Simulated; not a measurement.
Reaction (formal exchange of groups at the Se–C bond): `NC#C[SeH]` + `[Cl][InH][Cl]` → `[Cl][In]([Cl])[SeH]` + `C#CN`

Program: an electronic-structure code. Geometries: PBE0-D4/def2-TZVP. ΔE: electronic, gas phase. CCSD(T)/CBS adds triple-zeta CCSD(T) − MP2 to the extrapolated MP2 energy (def2 sets, frozen cores). This one scheme is used for every species. Functionals use def2-TZVPP. Elements past krypton have def2 core potentials. For In, Se outer-core shells are correlated without core-valence functions, which leaves a few kJ/mol of doubt a bond. Scalar relativity is left out up to krypton. One conformer a species, not always the lowest.

```csv
species,RPA@PBE/def2-TZVPP energy (Eh)
`NC#C[SeH]`,-2532.91088
`[Cl][InH][Cl]`,-1109.89479
`[Cl][In]([Cl])[SeH]`,-3510.15920
`C#CN`,-132.69672
```

(1) Work out ΔE.

Largest T1 diagnostic among the species: 0.013.

## Answers

(1) ΔE = (-3510.15920) + (-132.69672) − (-2532.91088) − (-1109.89479) = -0.05025 Eh = -131.9 kJ/mol. CCSD(T)/CBS gives -147.8 kJ/mol.

Leaving LDA and LC-ωPBE aside and taking each functional with its dispersion term where it has one, the values, not all of them listed here, spread over 20.0 kJ/mol, from BHLYP-D4 to B97M-V. LDA lies +7.7 kJ/mol from PBE without D4. From BLYP to BHLYP (50 % exact exchange), in def2-TZVPP and without D4, ΔE moves by −9.3 kJ/mol. In def2-TZVPP, CCSD(T) changes the Hartree–Fock value by +9.5 kJ/mol (the triples alone add +1.1 kJ/mol) and MP2 changes it by +6.3 kJ/mol.

Wall-clock times of runs on species here (4 to 7 atoms): BHLYP-D4/def2-TZVPP single point (4 runs), 0.65 to 3.3 s each; LC-wPBE/def2-TZVPP single point (2 runs), 2.3 to 2.5 s each; PBE0-D4/def2-TZVP relaxation (4 runs), 4.1 to 23 s each; PBE0-D4/def2-TZVP vibrational analysis (4 runs), 15 to 89 s each. They ran on 2 to 4 threads of AMD EPYC 7B13 or Arm Neoverse V1 (where recorded). Some hosts were shared, and the program was a development build.
